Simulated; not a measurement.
The dubnium anion Db- inside a hard spherical wall (all orbitals vanish at R), configuration held at [Rn] 5f14 6d4 7s2 and not refilled when levels cross. Calculated with a radial shooting solver on a logarithmic mesh with Libxc functionals: scalar-relativistic Kohn-Sham, LDA (Slater exchange, VWN5 correlation), spin-polarised, spherical densities, finite nucleus; open shells are filled with parallel spins first (spin-orbit coupling, left out, can overturn this in heavy ions); Fermi nuclear charge, rms radius 5.96 fm (estimated from 0.836 A^(1/3) + 0.57 fm). Eigenvalues in eV for spin up, with the zero of energy where the potential of the charges vanishes at infinity; a dash marks a level that is unbound or too diffuse for the functional's potential to be trusted. A positive occupied level is held by the wall or, in an anion where self-interaction has pushed it up, behind a barrier. The pressure on the wall is -dE/dV.

R (bohr)  E (hartree)  kinetic (hartree)    e(6p)    e(5f)   e(7s)   e(6d)  e(7p, empty)  e(7d, empty)  pressure (GPa)
8         -39429.6414          49606.113  -29.575  -15.568  -0.520   3.363         4.463         9.913           0.769
6         -39429.5254          49606.631  -26.864  -12.740   1.665   5.749         8.159        18.084            8.38
4         -39428.5904          49610.211  -18.208   -3.287  12.503  14.933        25.735        48.221             183
3.5       -39427.6708          49613.720  -13.491    2.076  21.109  20.939        39.091        67.958             501
2.5       -39420.2008          49643.012    9.944   27.616  76.042  53.520        115.64        167.76            6590
2         -39403.0408          49707.563   48.783   63.426  173.37  107.32        237.54        312.77           35700

Run times: 6 timed runs behind this needed 0.26 to 0.28 s of wall time each (median 0.26 s), on one thread (processor not recorded).
